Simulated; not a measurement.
C2H7OSi, charge -1, singlet, at a GFN2-xTB geometry of the parent state (a state made from the parent by changing its charge) (a gas-phase anion, which may not be bound at this level); B3LYP/STO-3G.

Here is a job for the program.
Input:
```yaml
crystal:
  periodic: [false, false, false]
  atoms:
    - {symbol: C, position_ang: [-1.25117299, -1.14189568, -0.08340094]}
    - {symbol: Si, position_ang: [-0.05201846, 0.40660041, -0.28931395]}
    - {symbol: C, position_ang: [1.52901773, -0.73370817, -0.00961272]}
    - {symbol: O, position_ang: [-0.23588869, 1.46340425, 0.79243281]}
    - {symbol: H, position_ang: [-1.03290529, -1.90381264, -0.81733669]}
    - {symbol: H, position_ang: [-1.16645880, -1.53241009, 0.91999748]}
    - {symbol: H, position_ang: [-2.23728515, -0.72883310, -0.24052025]}
    - {symbol: H, position_ang: [-0.06203034, 0.73298104, -1.71758477]}
    - {symbol: H, position_ang: [1.50806457, -1.13973666, 0.99098121]}
    - {symbol: H, position_ang: [2.36169124, -0.05361154, -0.11846018]}
    - {symbol: H, position_ang: [1.57722329, -1.52059366, -0.74806204]}
basis:
  gaussian:
    orbitals: STO-3G
hamiltonian:
  xc: b3lyp
total_charge: -1
```

What the program printed (banner, timings and long lists left out):

```
Functional definition: B3LYP
409 factors; integrals over basis functions are off by at most 2.4e-5 eV
mean field evaluation 1: about -11959.3610 eV, gradient 3.0e1 eV
mean field evaluation 2: about -11931.0768 eV, gradient 1.2e2 eV
mean field evaluation 4: about -11962.9802 eV, gradient 2.2e0 eV
mean field evaluation 8: about -11962.9560 eV, gradient 7.0e-2 eV
mean field -11962.95603546 eV, -439.6305255205 hartree, gradient 5.7e-6 eV, S^2 0.000000; 0 other end points of the search recorded, 0 dependent functions left out
reference -11962.95620596 eV, -439.6305317862 hartree; 21, 21 occupied and 10, 10 virtual orbitals, 409 factors
Total energy: -11962.95620596 eV, -439.6305317862 hartree
```
